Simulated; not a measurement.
The gradient vanishes at this geometry of C2H6F2Si2.

```xyz
12

C     -1.4329    -0.2901    -0.6289
C     -0.0649    -0.1522     0.0244
Si     0.5870    -1.4642     0.9121
Si     0.8771     1.4217    -0.0957
F      2.0202    -1.4572     1.6375
F      1.3407     1.7183    -1.6275
H     -2.1193     0.4961    -0.2746
H     -1.9161    -1.2592    -0.4266
H     -1.3592    -0.1874    -1.7231
H     -0.0597    -2.7766     1.1719
H      2.1092     1.3650     0.7448
H      0.0179     2.5859     0.2858
```
Charge 0, spin multiplicity 1.

Problem. Minimum or saddle, according to PBE/def2-TZVP, restricted?

Solution. Minimum. Modes (cm⁻¹): 59, 118, 121, 157, 196, 212, 310, 342, 419, 528, 619, 728, 791, 810, 852, 890, 917, 946, 1003, 1090, 1181, 1360, 1428, 1446, 2155, 2180, 2211, 2945, 3004, 3010. Another start of this set ends 13.0 kcal/mol lower at this level (C=[Si](C)[SiH](F)F; C1).
